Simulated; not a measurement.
K3+, configuration [Ne] 3s1.5 3p4 4f0.5 (fractional occupations, a model configuration). Method: scalar-relativistic Kohn-Sham, OLYP, spin-polarised, spherical densities, finite nucleus; open shells are filled with parallel spins first; Fermi nuclear charge, rms radius 3.4349 fm; computed with a radial shooting solver on a logarithmic mesh with Libxc functionals.

X-ray form factor f0, the Fourier transform of the density (f0(0) = 16):

| sin(theta)/lambda (1/angstrom) | f0 (electrons) |
|---|---|
| 0.05 | 15.622 |
| 0.1 | 14.797 |
| 0.15 | 13.859 |
| 0.2 | 12.853 |
| 0.25 | 11.812 |
| 0.3 | 10.811 |
| 0.4 | 9.146 |
| 0.5 | 7.982 |
| 0.6 | 7.167 |
| 0.8 | 5.941 |
| 1 | 4.829 |
| 1.25 | 3.612 |
| 1.5 | 2.713 |
| 2 | 1.749 |

The calculation behind this took 0.14 s (wall time) on one thread (processor not recorded).
